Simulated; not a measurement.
Consider the formal exchange of groups at a B–C bond: `BC(F)(F)F` + `C/C(O)=C/Br` → `B/C=C(\C)O` + `FC(F)(F)Br`.

Computed with an electronic-structure code on PBE0-D4/def2-TZVP structures; ΔE is electronic, products minus reactants. CCSD(T)/CBS adds triple-zeta CCSD(T) − MP2 to the extrapolated MP2 energy (def2 sets, frozen cores). Double bonds are as drawn, so ΔE can hold a change between cis and trans. For Br outer-core shells are correlated without core-valence functions, which leaves a few kJ/mol of doubt a bond. Scalar relativity is left out up to krypton. One conformer a species, not always the lowest.

`BC(F)(F)F`:

Cartesian coordinates in Å:
```
B 0.451 0.823 0.222
C -0.336 -0.526 -0.110
F -0.500 -1.354 0.930
F -1.547 -0.351 -0.658
F 0.428 -1.174 -1.024
H 1.260 0.804 1.092
H 0.243 1.778 -0.453
```

`C/C(O)=C/Br`:

```xyz
10

C     0.511   -1.229   -0.250
C    -0.219    0.023    0.079
O    -1.472   -0.203    0.509
C     0.326    1.233   -0.046
Br   -0.653    2.784    0.388
H    -0.025   -1.780   -1.027
H     0.565   -1.871    0.632
H     1.521   -1.015   -0.597
H    -1.887    0.651    0.704
H     1.332    1.407   -0.392
```

`B/C=C(\C)O`:

Cartesian coordinates in Å:
```
B 1.709 0.199 -0.998
C 0.642 0.960 -0.255
C -0.448 0.400 0.324
C -0.807 -1.044 0.342
O -1.320 1.205 0.956
H 2.640 0.779 -1.479
H 1.665 -0.993 -1.131
H 0.700 2.040 -0.144
H -1.782 -1.193 -0.134
H -0.885 -1.397 1.376
H -0.067 -1.643 -0.179
H -2.045 0.687 1.321
```

`FC(F)(F)Br`:

```xyz
5

F     1.353    0.129    0.114
C     0.043   -0.041    0.097
F    -0.481    0.590    1.132
F    -0.221   -1.330    0.205
Br   -0.695    0.653   -1.547
```

```
      species  CCSD(T)/CBS(def2) energy (Eh)
  `BC(F)(F)F`                     -363.39214
`C/C(O)=C/Br`                    -2765.64347
 `B/C=C(\C)O`                     -218.31113
 `FC(F)(F)Br`                    -2910.73494
```

Task: Work out ΔE.

Result: ΔE = (-218.31113) + (-2910.73494) − (-363.39214) − (-2765.64347) = -0.01046 Eh = -6.6 kcal/mol.

Largest T1 diagnostic among the species: 0.013.

In def2-TZVPP, CCSD(T) changes the Hartree–Fock value by −1.7 kcal/mol (the triples alone add −0.7 kcal/mol) and MP2 changes it by −2.2 kcal/mol. From PBE to PBE0 (25 % exact exchange), in def2-TZVPP and without D4, ΔE moves by +1.1 kcal/mol.

Wall-clock times of runs on species here (5 to 12 atoms): PBE0-D4/def2-TZVPP single point (4 runs), 0.85 to 3.4 s each; PBE0-D4/def2-TZVP relaxation (4 runs), 7 to 26 s each; CCSD(T)/def2-TZVPP single point (4 runs), 18 s to 4.5 min each; PBE0-D4/def2-TZVP vibrational analysis (3 runs), 26 s to 3.1 min each. They ran on 2 to 4 threads of various AMD EPYC and Arm Neoverse processors (where recorded). Some hosts were shared with other jobs. The program was a development build.
